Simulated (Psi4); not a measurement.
C$_{3}$H$_{12}$AlN, charge +1, doublet, at a GFN2-xTB geometry (such geometries of metal compounds can be far from the true shape) (a state made from the parent by changing its charge; the spin is typed, not shown lowest); PBE/STO-3G (Psi4 1.11).

The Psi4 input:
```
memory 2 GB

molecule {
1 2
  Al    0.71248007    1.09016912    0.91644691
  H     2.25969373    0.82567923    0.69263644
  H     0.18420506    2.47416830    0.33101373
  H     0.20126794    0.75331462    2.37901565
  C     0.26072494    0.00591586   -1.57664093
  N    -0.16411570   -0.30628281   -0.21346564
  C    -1.59599639   -0.05935777   -0.05550945
  C     0.19271918   -1.67193856    0.16349166
  H    -0.30176675   -0.56899093   -2.31660251
  H     1.32460460   -0.21096976   -1.69326515
  H     0.10069949    1.07303420   -1.77269646
  H    -1.90952416   -0.32466659    0.95631666
  H    -2.18661000   -0.63525319   -0.77243197
  H    -1.80159568    1.00615841   -0.21422831
  H    -0.30454576   -2.40619877   -0.47498717
  H     1.27265874   -1.80702686    0.07768064
  H    -0.09720463   -1.85518484    1.19995045
}

set basis sto-3g
set reference uks

energy('pbe')
print_variables()
```

The log (banner, timings and long lists left out):

```
   => Loading Basis Set <=

    Name: STO-3G
    Role: ORBITAL
    Keyword: BASIS

         ---------------------------------------------------------
                                   SCF
               by Justin Turney, Rob Parrish, Andy Simmonett
                          and Daniel G. A. Smith
                              UKS Reference
         ---------------------------------------------------------

  ==> Geometry <==

    Molecular point group: c1
    Full point group: C1

    Geometry (in Angstrom), charge = 1, multiplicity = 2:

       Center              X                  Y                   Z               Mass
    ------------   -----------------  -----------------  -----------------  -----------------
         AL           0.690621884059     1.059500408808     0.888450368179    26.981538530000
         H            2.237835544059     0.795010518808     0.664639898179     1.007825032230
         H            0.162346874059     2.443499588808     0.303017188179     1.007825032230
         H            0.179409754059     0.722645908808     2.351019108179     1.007825032230
         C            0.238866754059    -0.024752851192    -1.604637471821    12.000000000000
         N           -0.185973885941    -0.336951521192    -0.241462181821    14.003074004430
         C           -1.617854575941    -0.090026481192    -0.083505991821    12.000000000000
         C            0.170860994059    -1.702607271192     0.135495118179    12.000000000000
         H           -0.323624935941    -0.599659641192    -2.344599051821     1.007825032230
         H            1.302746414059    -0.241638471192    -1.721261691821     1.007825032230
         H            0.078841304059     1.042365488808    -1.800693001821     1.007825032230
         H           -1.931382345941    -0.355335301192     0.928320118179     1.007825032230
         H           -2.208468185941    -0.665921901192    -0.800428511821     1.007825032230
         H           -1.823453865941     0.975489698808    -0.242224851821     1.007825032230
         H           -0.326403945941    -2.436867481192    -0.502983711821     1.007825032230
         H            1.250800554059    -1.837695571192     0.049684098179     1.007825032230
         H           -0.119062815941    -1.885853551192     1.171953908179     1.007825032230

  Running in c1 symmetry.

  Rotational constants: A =      0.15375  B =      0.09588  C =      0.09565 [cm^-1]
[...]
   @DF-UKS iter  89:  -412.97390111066568   -6.23076e-03   2.60889e-03 ADIIS/DIIS
   @DF-UKS iter  90:  -412.97517500549577   -1.27389e-03   2.50842e-03 ADIIS/DIIS
   @DF-UKS iter  91:  -412.97812873206306   -2.95373e-03   2.29896e-03 ADIIS/DIIS
   @DF-UKS iter  92:  -412.97932262628785   -1.19389e-03   2.18297e-03 ADIIS/DIIS
   @DF-UKS iter  93:  -412.97321729073633    6.10534e-03   2.65226e-03 ADIIS/DIIS
   @DF-UKS iter  94:  -412.97094344091818    2.27385e-03   2.79905e-03 ADIIS/DIIS
   @DF-UKS iter  95:  -412.97446608312731   -3.52264e-03   2.51107e-03 ADIIS/DIIS
   @DF-UKS iter  96:  -412.97674469605886   -2.27861e-03   2.38426e-03 ADIIS/DIIS
   @DF-UKS iter  97:  -412.96507863319954    1.16661e-02   3.16095e-03 ADIIS/DIIS
   @DF-UKS iter  98:  -412.96688179302259   -1.80316e-03   3.05564e-03 ADIIS/DIIS
   @DF-UKS iter  99:  -412.97652205609592   -9.64026e-03   2.46519e-03 ADIIS/DIIS
   @DF-UKS iter 100:  -412.97525520365167    1.26685e-03   2.55994e-03 ADIIS/DIIS

PsiException: Could not converge SCF iterations in 100 iterations.

  Failed to converge.

Traceback (most recent call last):
  File "psi4", line 375, in <module>
  File "<string>", line 38, in <module>
  File "site-packages/psi4/driver/driver.py", line 533, in energy
  File "site-packages/psi4/driver/procrouting/proc.py", line 2760, in run_scf
  File "site-packages/psi4/driver/procrouting/proc.py", line 2047, in scf_helper
  File "site-packages/psi4/driver/procrouting/scf_proc/scf_iterator.py", line 93, in scf_compute_energy
  File "site-packages/psi4/driver/procrouting/scf_proc/scf_iterator.py", line 86, in scf_compute_energy
  File "site-packages/psi4/driver/procrouting/scf_proc/scf_iterator.py", line 609, in scf_iterate

psi4.driver.p4util.exceptions.SCFConvergenceError: Could not converge SCF iterations in 100 iterations.

Printing out the relevant lines from the Psithon --> Python processed input file:
      H    -0.09720463   -1.85518484    1.19995045
    """)
    core.IO.set_default_namespace("")
    core.set_global_option("BASIS", "sto-3g")
    core.set_global_option("REFERENCE", "uks")
--> energy('pbe')
    print_variables()

!-------------------------------------------------------!
!                                                       !
!  Could not converge SCF iterations in 100 iterations. !
!                                                       !
!-------------------------------------------------------!
```

The run did not converge; its last values are not results.
